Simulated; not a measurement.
Consider the redistribution: `[CH3][AlH][SiH2]CF` + `[SiH3]Cl` → `[CH3][AlH][Cl]` + `FC[SiH2][SiH3]`.

Calculated with an electronic-structure code (gas phase, PBE0-D4/def2-TZVP geometries, no zero-point term in ΔE). CCSD(T)/CBS is the MP2 limit (def2-TZVPP, def2-QZVPP) plus CCSD(T) − MP2 in def2-TZVPP, frozen cores. This one scheme is used for every species. Functionals use def2-TZVPP. Each species was taken in one conformer, which may not be the lowest. Close contacts that the SMILES don't draw, and that count in the energies: F···Al 2.06 Å in `[CH3][AlH][SiH2]CF`.

`[CH3][AlH][SiH2]CF`:

Z-matrix (Å, degrees):
```
C
Al 1 1.954
H 1 1.096 2 110.4
H 1 1.094 2 111.4 3 118.6
H 1 1.093 2 112.8 3 -119.8
Si 2 2.463 1 120.2 3 96.1
F 2 2.062 1 104.2 3 173.3
H 2 1.591 1 121.7 3 -72.4
C 6 1.929 2 79.6 1 97.4
H 6 1.490 2 124.2 1 -158.5
H 6 1.491 2 123.5 1 -6.6
H 9 1.089 6 116.7 2 111.6
H 9 1.089 6 117.2 2 -114.6
```

`[SiH3]Cl`:

Z-matrix (Å, degrees):
```
Si
Cl 1 2.054
H 1 1.481 2 108.5
H 1 1.481 2 108.5 3 -120.0
H 1 1.481 2 108.5 3 120.0
```

`[CH3][AlH][Cl]`:

Z-matrix (Å, degrees):
```
C
Al 1 1.938
H 1 1.091 2 112.6
H 1 1.095 2 110.5 3 121.1
H 1 1.095 2 110.6 3 -121.2
Cl 2 2.105 1 119.4 3 0.3
H 2 1.579 1 124.6 3 -179.6
```

`FC[SiH2][SiH3]`:

```xyz
11

F     1.475   -1.279   -1.138
C     1.453   -0.912    0.204
Si    0.410    0.661    0.439
Si   -1.719    0.375   -0.487
H     2.486   -0.760    0.532
H     1.037   -1.746    0.779
H     0.316    0.907    1.906
H     1.105    1.818   -0.189
H    -2.572    1.553   -0.174
H    -1.634    0.222   -1.962
H    -2.357   -0.840    0.090
```

```tsv
level	ΔE (kcal/mol)
ωB97X-V	-13.7
PBE0	-14.6
```

**Question.** What does CCSD(T)/CBS give? (Best estimate.)

**Answer.** Computed: -13.4 kcal/mol. The listed levels differ from it by -0.3, -1.2 kcal/mol.

Largest T1 diagnostic among the species: 0.012.

In def2-TZVPP, CCSD(T) changes the Hartree–Fock value by +3.7 kcal/mol (the triples alone add +0.8 kcal/mol) and MP2 changes it by +3.6 kcal/mol.

CCSD(T)/CBS has its own doubt, a few kJ/mol and more with outer-core shells, so smaller differences from it don't rank the levels.

Wall-clock times of runs on species here (5 to 13 atoms): PBE0-D4/def2-TZVPP single point (4 runs), 1.1 to 4.1 s each on 2 to 4 threads; wB97X-V/def2-TZVPP single point (4 runs), 3.5 to 11 s each on 2 to 4 threads; PBE0-D4/def2-TZVP relaxation (4 runs), 5.5 to 56 s each on 2 to 4 threads; CCSD(T)/def2-QZVPP single point, 24 s on 2 threads; CCSD(T)/def2-TZVPP single point (4 runs), 2.6 s to 4.1 min each on 2 to 4 threads; PBE0-D4/def2-TZVP vibrational analysis (3 runs), 13 s to 3.6 min each on 2 to 4 threads. The processor was Arm Neoverse V2 (where recorded). Some hosts were shared, so the times are rough. The program was a development build.
